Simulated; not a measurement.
Problem. Valence configurations of Ac II (all share [Rn]). Method: Dirac Kohn-Sham, PBE, spin-unpolarised, spherical densities, finite nucleus; open shells fill j = l - 1/2 first; Fermi nuclear charge, rms radius 5.6697 fm; computed with a radial shooting solver on a logarithmic mesh with Libxc functionals. Order these by energy: 6d0.5 7s1.5; 7s2; 5f2; 5f0.5 7s1.5; 7p2; 7s1.5 7p0.5; 7s1 7p1; 5f1 7s1; 6d1 7s1.

Solution. From the lowest, in eV above it: 7s2 0.000; 6d0.5 7s1.5 0.407; 6d1 7s1 0.865; 5f0.5 7s1.5 1.472; 7s1.5 7p0.5 1.533; 7s1 7p1 3.076; 5f1 7s1 3.444; 7p2 6.185; 5f2 8.251. NIST lists [Rn] 7s2 as the ground configuration; this level of theory agrees among the configurations tried. The energies are those of spherical spin-averaged densities, not of single terms.

Cost: 9 timed runs behind this took 0.19 to 0.28 s of wall time each (median 0.21 s), on one thread (processor not recorded).
